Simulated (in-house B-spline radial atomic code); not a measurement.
Orbital energies and mean radii along the 87-electron series, configuration [Xe] 4f14 5d10 5f7 6s2. The effective charge is n√(-2ε), a non-relativistic measure. Computed with an all-electron radial atomic-structure program (B-spline basis): non-relativistic Hartree-Fock, average of the configuration, point nuclei.

For ions that NIST doesn't list, the configuration is carried over from the isoelectronic series.

This level leaves out relativity, spin-orbit splitting included, which matters for heavy ions.

```csv
ion,Z,energy of 5f (Eh),mean radius of 5f (bohr),energy of 6s (Eh),mean radius of 6s (bohr),energy of 5s (Eh),mean radius of 5s (bohr),effective charge of 5f
No15+,102,-11.101,0.79378,-10.303,1.2135,-24.133,0.63192,23.559
Lr16+,103,-12.288,0.76846,-11.23,1.1812,-25.694,0.62116,24.787
Rf17+,104,-13.521,0.74509,-12.19,1.1508,-27.301,0.61074,26.001
Db18+,105,?,?,?,?,?,?,?
Sg19+,106,?,?,?,?,?,?,?
Bh20+,107,-17.492,0.68437,-15.254,1.0696,-32.389,0.58145,29.574
Hs21+,108,-18.905,0.66668,-16.336,1.0454,-34.174,0.57229,30.745
Mt22+,109,-20.362,0.65005,-17.449,1.0224,-36.002,0.56341,31.908
Ds23+,110,-21.863,0.63437,-18.591,1.0005,-37.873,0.55481,33.062
Rg24+,111,-23.407,0.61955,-19.764,0.97963,-39.787,0.54646,34.21
Cn25+,112,-24.994,0.60551,-20.967,0.95973,-41.745,0.53836,35.351
Fl27+,114,-28.299,0.57953,-23.461,0.92252,-45.787,0.52286,37.616
Mc28+,115,?,?,?,?,?,?,?
Lv29+,116,-31.774,0.55597,-26.073,0.88839,-49.998,0.50824,39.859
Ts30+,117,-33.576,0.54498,-27.423,0.87235,-52.166,0.50124,40.973
Og31+,118,-35.419,0.53447,-28.802,0.85693,-54.377,0.49443,42.083
```

(1) Fill in the row of Db18+.

(2) Fill in the row of Sg19+.

(3) Fill in the row of Mc28+.

(4) How does the screening of 5f change?

Results:

(1) energy of 5f (Eh): -14.8; mean radius of 5f (bohr): 0.72341; energy of 6s (Eh): -13.18; mean radius of 6s (bohr): 1.1222; energy of 5s (Eh): -28.952; mean radius of 5s (bohr): 0.60066; effective charge of 5f: 27.203.

(2) energy of 5f (Eh): -16.123; mean radius of 5f (bohr): 0.70323; energy of 6s (Eh): -14.202; mean radius of 6s (bohr): 1.0952; energy of 5s (Eh): -30.649; mean radius of 5s (bohr): 0.5909; effective charge of 5f: 28.393.

(3) energy of 5f (Eh): -30.015; mean radius of 5f (bohr): 0.56747; energy of 6s (Eh): -24.752; mean radius of 6s (bohr): 0.9051; energy of 5s (Eh): -47.871; mean radius of 5s (bohr): 0.51545; effective charge of 5f: 38.74.

(4) Z less the effective charge goes from 78.44 at Z = 102 to 75.92 at Z = 118.

Cost: 16 timed runs behind this took 0.07 to 0.15 s of wall time each (median 0.1 s), on one thread (processor not recorded).
